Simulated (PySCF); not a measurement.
Isomers of C3H8SSi. Method: PBE0-D3(BJ)/def2-SVP geometry optimisation, gas phase (PySCF 2.14.0). Energies are electronic, without zero-point or thermal terms, for one conformer each. No frequencies were run at this level. Point groups hold within 0.08 Å.

Question: Order them by energy at this level, lowest first, and give relative energies in kcal/mol.
A. `[SiH3:1][S:2][CH:3]1[CH2:4][CH2:5]1` with Si1–S2–C3–C4 142°
B. `[SH:1][SiH:2]1[CH2:3][CH2:4][CH2:5]1` with H–S1–Si2–C3 -158°, S1–Si2–C3–C4 -138°, Si2–C3–C4–C5 22°, C3–C4–C5–Si2 -22°, S1–Si2–C5–C4 133°
C. `[CH2:1]=[CH:2][CH2:3][SiH2:4][SH:5]` with C1–C2–C3–Si4 -98°, C2–C3–Si4–S5 62°, C3–Si4–S5–H -50°

Answer: B (0.0), C (8.3), A (22.0).

As drawn, the lowest has a four-membered ring, an S–H bond and an Si–C bond, which the highest lacks; the highest has a three-membered ring, which the lowest lacks.

| SMILES | E (Eh) | E rel (kcal/mol) | dipole (D) | point group | A, B, C (MHz) |
| --- | --- | --- | --- | --- | --- |
| S[SiH]1CCC1 | -806.13807 | 0.0 | 1.16 | – | 7316, 1804, 1641 |
| C=CC[SiH2]S | -806.12492 | 8.3 | 1.75 | C1 | 4255, 2045, 1493 |
| [SiH3]SC1CC1 | -806.10302 | 22.0 | 1.54 | C1 | 6620, 1879, 1587 |

Question: How do the relative energies change in single points at PBE0/pcSseg-1 (no added dispersion term) on the same geometries?

Answer: 
```json
{"SMILES": "S[SiH]1CCC1", "PBE0-D3(BJ)/def2-SVP (kcal/mol)": "0.0", "PBE0/pcSseg-1 (kcal/mol)": "0.0", "shift": "0.0"}
{"SMILES": "C=CC[SiH2]S", "PBE0-D3(BJ)/def2-SVP (kcal/mol)": "8.3", "PBE0/pcSseg-1 (kcal/mol)": "7.6", "shift": "-0.7"}
{"SMILES": "[SiH3]SC1CC1", "PBE0-D3(BJ)/def2-SVP (kcal/mol)": "22.0", "PBE0/pcSseg-1 (kcal/mol)": "21.7", "shift": "-0.3"}
```

Each column counts from its own lowest isomer. The order is unchanged; the largest shift is 0.7 kcal/mol.

Wall time of the runs with 13 atoms in the input: PBE0/pcSseg-1 NMR shielding (3 runs), 9.6 to 24 s each; PBE0-D3(BJ)/def2-SVP geometry optimisation (3 runs), 30 to 88 s each. They ran on one thread of various AMD EPYC and Arm Neoverse processors. This isn't a like-for-like benchmark. The hosts were shared, so the times are rough.
